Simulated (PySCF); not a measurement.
# Heteronuclear NMR

Numbering as in the mapped SMILES `[F:1][C:2]([F:3])([F:4])[C:5]#[C:6][C:7]([F:8])([F:9])[F:10]`.

PySCF 2.14.0 with density-fitted response routines calculation with shielding tensors at PBE0/pcSseg-1 (GIAO) and geometry: GFN2-xTB; relativity neglected, equivalent nuclei averaged, one computed conformer, in vacuum.

**Question.** Where does 19F resonate?

**Answer.** 
```json
{"atoms": "F1/F3/F4/F8/F9/F10", "environment": "fluorine of a CF3 group", "σ (ppm)": "236.8", "δ (ppm)": "-53.0"}
```

Shieldings were converted by a linear fit to measured shifts: 19F: δ = 146.13 − 0.903σ +14.6 on sp3 carbon (rms 6.0 ppm, 223 shifts, 7.0 ppm with the 5 outliers that the fit left out vs CFCl3, solution or neat liquid). Occasional misses reach two or three times the rms, and more in compound classes unlike the fitted ones.

On a 300 MHz spectrometer 19F resonates near 282.3 MHz, so 1 ppm is 282.3 Hz.

The PBE0/pcSseg-1 NMR shielding run behind this (10 atoms in its input) took 19 s of wall time on one thread (processor not recorded).
